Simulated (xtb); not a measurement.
C$_{4}$H$_{10}$N (SMILES CC(C)(C)[NH]), doublet, geometry from GFN2-xTB; xtb with GFN1-xTB.

xtb was given this input:
```
$ xtb mol.xyz --gfn 1 --uhf 1 --etemp 10000 --json

# file mol.xyz
15

C      0.19015195     1.21024700    -0.90299999
C      0.03242255     0.04208387     0.08152079
C      0.52550450    -1.26421204    -0.61543363
C     -1.44634897    -0.16396132     0.45490665
N      0.77388566     0.15688990     1.26245358
H     -0.40178292     1.04011783    -1.79922751
H     -0.14568609     2.13415615    -0.43541975
H      1.23304723     1.32920529    -1.19355765
H      0.43150083    -2.09978383     0.07115875
H     -0.08013764    -1.44392391    -1.49952948
H      1.56825145    -1.15958780    -0.90388770
H     -1.52798287    -0.95846955     1.19019740
H     -1.84204757     0.74969235     0.89091934
H     -2.02909234    -0.42089903    -0.42560978
H      1.56635023     0.78631822     1.15981821
```

Output, abridged:

```
   ID    Z sym.   atoms
    1    6 C      1-4
    2    7 N      5
    3    1 H      6-15

           -------------------------------------------------
          |                Calculation Setup                |
           -------------------------------------------------

           -------------------------------------------------
          |                 G F N 1 - x T B                 |
           -------------------------------------------------

          ...................................................
          :                      SETUP                      :
          :.................................................:
          :  # basis functions                  40          :
          :  # atomic orbitals                  40          :
          :  # shells                           30          :
          :  # electrons                        31          :
          :  # halogen bonds                     0          :
          :  max. iterations                   250          :
          :  Hamiltonian                  GFN1-xTB          :
          :  restarted?                      false          :
          :  GBSA solvation                  false          :
          :  PC potential                    false          :
          :  electronic temp.        10000.0000000     K    :
          :  accuracy                    1.0000000          :
          :  -> integral cutoff          0.2500000E+02      :
          :  -> integral neglect         0.1000000E-07      :
          :  -> SCF convergence          0.1000000E-05 Eh   :
          :  -> wf. convergence          0.2000000E-04 e    :
          :  Broyden damping             0.4000000          :
          :  net charge                          0          :
          :  unpaired electrons                  1          :
          ...................................................

 iter      E             dE          RMSdq      gap      omega  full diag
   1    -17.2054608 -0.172055E+02  0.743E+00    5.60       0.0  T
   2    -17.2331559 -0.276951E-01  0.453E+00    6.34       1.0  T
   3    -17.2331617 -0.578470E-05  0.593E-01    6.30       1.0  T
   4    -17.2345216 -0.135995E-02  0.154E-01    6.41       1.0  T
   5    -17.2346118 -0.901976E-04  0.121E-02    6.36       2.1  T
   6    -17.2346139 -0.210756E-05  0.906E-04    6.37      28.5  T
   7    -17.2346140 -0.505710E-08  0.258E-04    6.37     100.1  T
   8    -17.2346140 -0.342148E-09  0.333E-05    6.37     775.9  T
   9    -17.2346140 -0.740030E-11  0.137E-05    6.37    1878.9  T

   *** convergence criteria satisfied after 9 iterations ***

         :::::::::::::::::::::::::::::::::::::::::::::::::::::
         ::                     SUMMARY                     ::
         :::::::::::::::::::::::::::::::::::::::::::::::::::::
         :: total energy             -17.020620167726 Eh    ::
         :: gradient norm              0.026713645130 Eh/a0 ::
         :: HOMO-LUMO gap              6.369962780342 eV    ::
         ::.................................................::
         :: SCC energy               -17.234613951594 Eh    ::
         :: -> electrostatic           0.021663165017 Eh    ::
         :: repulsion energy           0.219157350004 Eh    ::
         :: dispersion energy         -0.005163566136 Eh    ::
         :: halogen bond corr.         0.000000000000 Eh    ::
         :: add. restraining           0.000000000000 Eh    ::
         :: total charge               0.000000000778 e     ::
         :::::::::::::::::::::::::::::::::::::::::::::::::::::

           -------------------------------------------------
          |                Property Printout                |
           -------------------------------------------------

    * Orbital Energies and Occupations

         #    Occupation            Energy/Eh            Energy/eV
      -------------------------------------------------------------
         1        2.0000           -0.7277377             -19.8028
[...]
        14        1.9546           -0.4769455             -12.9783
        15        1.7592           -0.4173689             -11.3572
        16        1.3571           -0.3662626              -9.9665 (HOMO)
        17        0.0153           -0.1321708              -3.5966 (LUMO)
        18        0.0127           -0.1262262              -3.4348
        19        0.0116           -0.1233214              -3.3557
        20        0.0044           -0.0923805              -2.5138
        21        0.0025           -0.0743814              -2.0240
        22        0.0020           -0.0677271              -1.8429
        23        0.0017           -0.0622711              -1.6945
        24        0.0011           -0.0485693              -1.3216
        25        0.0010           -0.0448483              -1.2204
        26        0.0007           -0.0358681              -0.9760
        27        0.0000            0.0599811               1.6322
       ...           ...                  ...                  ...
        40                          0.4834379              13.1550
      -------------------------------------------------------------
                  HL-Gap            0.2340918 Eh            6.3700 eV
             Fermi-level           -0.3222600 Eh           -8.7691 eV

  Mulliken/CM5 charges         n(s)   n(p)   n(d)
     1C    -0.09790 -0.24210   1.024  3.074  0.000
     2C     0.19202  0.22218   1.057  2.751  0.000
     3C    -0.08522 -0.22802   1.027  3.058  0.000
     4C    -0.08587 -0.22852   1.022  3.064  0.000
     5N    -0.45473 -0.73592   1.568  3.887  0.000
     6H     0.03336  0.08677   0.967  0.000  0.000
     7H     0.03969  0.09424   0.960  0.000  0.000
     8H     0.03556  0.09005   0.964  0.000  0.000
     9H     0.04461  0.10094   0.955  0.000  0.000
    10H     0.02750  0.08128   0.973  0.000  0.000
    11H     0.03645  0.09183   0.964  0.000  0.000
    12H     0.04630  0.10287   0.954  0.000  0.000
    13H     0.03929  0.09449   0.961  0.000  0.000
    14H     0.02592  0.07957   0.974  0.000  0.000
    15H     0.20304  0.39035   0.797  0.000  0.000

Wiberg/Mayer (AO) data.
largest (>0.10) Wiberg bond orders for each atom

 ---------------------------------------------------------------------------
     #   Z sym  total        # sym  WBO       # sym  WBO       # sym  WBO
 ---------------------------------------------------------------------------
     1   6 C    3.915 --     6 H    0.974     8 H    0.974     7 H    0.973
                             2 C    0.957
     2   6 C    3.890 --     5 N    1.054     4 C    0.957     1 C    0.957
                             3 C    0.925
     3   6 C    3.896 --    10 H    0.975    11 H    0.974     9 H    0.973
                             2 C    0.925
     4   6 C    3.915 --    14 H    0.976    12 H    0.971    13 H    0.971
                             2 C    0.957
     5   7 N    2.086 --     2 C    1.054    15 H    0.929
     6   1 H    0.991 --     1 C    0.974
     7   1 H    0.992 --     1 C    0.973
     8   1 H    0.992 --     1 C    0.974
     9   1 H    0.995 --     3 C    0.973
    10   1 H    0.991 --     3 C    0.975
    11   1 H    0.993 --     3 C    0.974
    12   1 H    0.993 --     4 C    0.971
    13   1 H    0.992 --     4 C    0.971
    14   1 H    0.992 --     4 C    0.976
    15   1 H    0.944 --     5 N    0.929
 ---------------------------------------------------------------------------

Topologies differ in total number of bonds
Writing topology from bond orders to xtbtopo.mol

 dipole moment from electron density (au)
     X       Y       Z
   0.0060   0.3420  -0.9588  total (Debye):    2.587

           -------------------------------------------------
          | TOTAL ENERGY              -17.020620167726 Eh   |
          | GRADIENT NORM               0.026713645130 Eh/α |
          | HOMO-LUMO GAP               6.369962780342 eV   |
           -------------------------------------------------

normal termination of xtb
```
